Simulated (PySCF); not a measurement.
Electrostatic solvation of a mixed set.

Computed with PySCF at PBE0/pcSseg-1, non-relativistic, each on one gas-phase PBE0-D3(BJ)/def2-SVP geometry that isn't relaxed in the solvent. The solvent is an IEF-PCM continuum (Bondi radii, 1.10 Å for H, scaled by 1.2). The model holds no explicit solvent molecules, cavitation or dispersion.

Question: Order them by E(solvent) − E(gas) in dichloromethane (ε = 8.93), most negative first (kcal/mol).
A. `[CH2:1]=[C:2]([O:3][C@H:4]([CH3:5])[F:6])[C:7]([CH3:8])=[O:9]` with C1–C2–O3–C4 -15°, C2–O3–C4–C5 -169°, C1–C2–C7–C8 -179°
B. `[CH2:1]=[CH:2][C@@:3]1([F:4])[CH2:5][O:6][CH2:7][CH2:8][O:9]1` with C1–C2–C3–F4 134°, C2–C3–C5–O6 175°, C3–C5–O6–C7 -56°, C5–O6–C7–C8 59°, O6–C7–C8–O9 -57°
C. 2,4,6-trimethylpyridinium (`Cc1cc(C)[nH+]c(C)c1`)
D. `[CH3:1][C@@H:2]1[O:3][CH2:4][CH2:5][C:6](=[O:7])[C@H:8]1[F:9]` with C1–C2–O3–C4 174°, C2–O3–C4–C5 63°, O3–C4–C5–C6 -54°, C4–C5–C6–O7 -128°
E. `[CH3:1][C@@H:2]1[O:3][CH2:4][CH2:5][C:6](=[O:7])[C@@H:8]1[F:9]` with C1–C2–O3–C4 177°, C2–O3–C4–C5 62°, O3–C4–C5–C6 -56°, C4–C5–C6–O7 -119°
F. `[F:1][C@@:2]1([CH:3]2[CH2:4][CH2:5]2)[CH2:6][O:7][CH2:8][O:9]1` with F1–C2–C3–C4 37°, C2–C3–C4–C5 -110°, F1–C2–C6–O7 109°, C2–C6–O7–C8 -16°, C6–O7–C8–O9 33°
G. `[CH3:1][CH2:2][O:3][C:4]1=[C:5]([F:6])[CH2:7][O:8][CH2:9]1` with C1–C2–O3–C4 178°, C2–O3–C4–C5 0°

Answer: C (-45.8), D (-7.1), E (-6.1), A (-5.6), B (-5.4), F (-4.6), G (-3.7).

```tsv
SMILES	charge	ΔE (kcal/mol)	polarisation term (kcal/mol)	HOMO shift (eV)	dipole gas (D)	dipole solvent (D)	atoms
Cc1cc(C)[nH+]c(C)c1	1	-45.8	-46.4	+3.63	–	–	21
C[C@@H]1OCCC(=O)[C@H]1F	0	-7.1	-8.1	-0.06	3.15	3.87	18
C[C@@H]1OCCC(=O)[C@@H]1F	0	-6.1	-6.9	-0.03	1.86	2.23	18
C=C(O[C@H](C)F)C(C)=O	0	-5.6	-6.4	-0.02	3.50	4.29	18
C=C[C@@]1(F)COCCO1	0	-5.4	-6.0	0.00	1.95	2.40	18
F[C@@]1(C2CC2)COCO1	0	-4.6	-5.0	+0.02	1.12	1.42	18
CCOC1=C(F)COC1	0	-3.7	-3.9	+0.02	1.86	2.13	18
```

The ion comes first with 45.8 kcal/mol, the neutral species gain 7.1 at most. Over the 6 neutral species the correlation coefficient of ΔE with the squared gas-phase dipole is -0.56. The polarisation term is half the interaction of the solute with the induced surface charges. No dipole is given for ions, as it depends on the origin.

Run times: 14 timed runs behind this (PBE0/pcSseg-1 NMR shielding; inputs of 18 to 21 atoms) needed 31 s to 2 min of wall time each (median 58 s), on one thread of various Arm Neoverse and Intel Xeon processors. The hosts were shared, so the times are rough.
